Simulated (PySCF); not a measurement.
All values are calculated (PySCF 2.14.0 with density-fitted response routines): σ from GIAO-PBE0/pcSseg-1, geometry from GFN2-xTB. Non-relativistic, isolated molecule, a single conformation, equivalent nuclei averaged.

Referencing at the same level of theory: ¹H, ¹³C against TMS. Acid and N–H amide carbonyl carbons lie up to 10 ppm further downfield in solution (hydrogen bonding). Shifts are as computed. Against solution values, carbons near 30 ppm lie about +3 ppm off and those near 130 ppm about +5 ppm. Of 1211 compounds with measured shifts, 218 miss one by over three times the rms of a fit or turn the order of signals round; such compounds aren't used in these exercises. OH and NH positions are gas-phase values without hydrogen bonding to other molecules.

(1) Order these molecules by the shift of their most shielded carbon-bound hydrogen, lowest δ first.
A. Cc1cpccc1C#N
B. FC1([SiH3])CCC1
C. C=C(C)[SiH2]CF
D. CO/C=N/C1C=C1
E. C=C[Si]1(C)OC(=O)C(=O)O1

(2) Order these molecules by the shift of their most deshielded carbon, lowest δ first.
A. O=CN[C@H]1C=CC1
B. FC1([SiH3])CCC1
C. C=C(C)[SiH2]CF

(3) How many ¹³C and ¹H signals does each give (equivalence by symmetry and fast rotation, but not about amide C–N or C=N bonds)? `Cc1cpccc1C#N`, `C=C(C)[SiH2]CF`, `O=CN[C@H]1C=CC1`, `CO/C=N/C1C=C1`, `C=C[Si]1(C)OC(=O)C(=O)O1`, `FC1([SiH3])CCC1`

Answers

(1) E (0.68 ppm, hydrogen on a methyl carbon bonded to Si), B (1.59 ppm, hydrogen on an sp3 CH2 in a ring), C (2.17 ppm, hydrogen on an allylic methyl carbon), A (2.88 ppm, hydrogen on a methyl carbon on an aromatic ring), D (3.86 ppm, hydrogen on a methyl carbon bonded to O).

(2) B (91.8 ppm, fully substituted sp3 carbon bonded to F and Si), C (151.7 ppm, fully substituted alkene carbon), A (159.6 ppm, amide carbonyl carbon).

(3) Cc1cpccc1C#N: 7 C, 4 H; C=C(C)[SiH2]CF: 4 C, 5 H; O=CN[C@H]1C=CC1: 5 C, 7 H; CO/C=N/C1C=C1: 4 C, 4 H; C=C[Si]1(C)OC(=O)C(=O)O1: 4 C, 4 H; FC1([SiH3])CCC1: 3 C, 5 H.

Timing: 6 timed runs behind this (PBE0/pcSseg-1 NMR shielding; inputs of 14 to 16 atoms) took 13 to 64 s of wall time each (median 27 s), on one thread of various AMD EPYC, Arm Neoverse and Intel Xeon processors (where recorded). Some hosts were shared, so the times are rough.
